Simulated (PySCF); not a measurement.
Does the answer move with the share of exact exchange?

CH₈B₂GeO.
SMILES: `BCB[O][GeH3]`

Torsions of this conformer, `[BH2:1][CH2:2][BH:3][O:4][GeH3:5]`: B1–C2–B3–O4 88°, C2–B3–O4–Ge5 -2°.

PySCF, pcSseg-1 basis, density fitting, gas phase, PBE0-D3(BJ)/def2-SVP geometry. One functional is left out:

```tsv
functional	exact exchange (%)	HOMO energy (eV)	LUMO energy (eV)	dipole moment (D)
B97-D	0	-6.67	-2.30	2.087
BLYP	0	-6.55	-2.33	2.120
BP86	0	-6.79	-2.56	2.105
LDA	0	-6.79	-2.78	2.176
OPBE	0	-6.64	-2.30	2.140
PBE	0	-6.67	-2.50	2.129
B3LYP	20	-7.79	-1.74	2.100
B97-2	21	-7.75	-1.51	2.082
mPW1PW91	25	-8.04	-1.52	2.090
BHandHLYP	50	-9.28	-0.49	2.076
```

Question: Predict the row of PBE0 (25 % exact exchange) by straight lines through the other rows, and check it.

Answer: 
```csv
property,line,computed,computed − line,"mPW1PW91 (25 %), for comparison"
HOMO energy (eV),-8.00,-8.01,-0.01,-8.04
LUMO energy (eV),-1.47,-1.54,-0.07,-1.52
dipole moment (D),2.095,2.096,+0.001,2.090
```

Question: Which of these properties follows the share of exact exchange most closely, and which least?

Answer: Most closely the HOMO energy, least the dipole moment; the correlations over the tabulated rows are HOMO energy -0.997, LUMO energy 0.976, dipole moment -0.638. The HOMO energy moves by -0.523 eV for every 10 %. Functionals with the same share still differ in their other parts: at 0 % BLYP and BP86 differ by 0.24 eV in it.

Run times: 11 timed runs behind this (inputs of 13 atoms) needed 10 to 17 s of wall time each (median 15 s), on one thread of Arm Neoverse V1 or Arm Neoverse V2. Among them: BHandHLYP/pcSseg-1 NMR shielding, 10 s; LDA/pcSseg-1 NMR shielding, 13 s; BP86/pcSseg-1 NMR shielding, 16 s; B97-D/pcSseg-1 NMR shielding, 17 s. The times give a sense of scale, and aren't a controlled comparison. The hosts were shared, so the times are rough.
